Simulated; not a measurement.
Computed with an electronic-structure code on PBE0-D4/def2-TZVP structures; ΔE is electronic, products minus reactants. CBS: MP2 limit from def2 TZ/QZ plus the TZ coupled-cluster correction, frozen cores. This one scheme is used for every species. One conformer a species, not always the lowest.

Reaction (ligand exchange at the Si–S bond): `C=C[SiH](F)S[SiH2]Cl` + H–F → `C=C[SiH](F)F` + `S[SiH2]Cl`

| species | SCS-MP2/def2-QZVPP energy (Eh) |
| --- | --- |
| `C=C[SiH](F)S[SiH2]Cl` | -1615.18080 |
| H–F | -100.36288 |
| `C=C[SiH](F)F` | -567.16807 |
| `S[SiH2]Cl` | -1148.40649 |

(1) Work out ΔE.

Largest T1 diagnostic among the species: 0.012.

## Answers

(1) ΔE = (-567.16807) + (-1148.40649) − (-1615.18080) − (-100.36288) = -0.03088 Eh = -81.1 kJ/mol. CCSD(T)/CBS gives -75.3 kJ/mol.

The D4 term adds +22.2 kJ/mol with B3LYP and +13.0 kJ/mol with PBE0; it sums over pairs of atoms, weighted by their polarisabilities, and B3LYP, whose exchange is more repulsive, gets the larger term. In def2-TZVPP, CCSD(T) changes the Hartree–Fock value by +34.5 kJ/mol (the triples alone add +6.7 kJ/mol) and MP2 changes it by +43.2 kJ/mol.

B3LYP here is the variant with VWN-RPA as its local correlation; programs differ in this.

Wall times of runs on species here (2 to 9 atoms): CCSD(T)/def2-QZVPP single point, 0.75 s; PBE0-D4/def2-TZVP vibrational analysis (3 runs), 1.2 s to 3.5 min each. They ran on 2 threads (processor not recorded). The program was a development build.
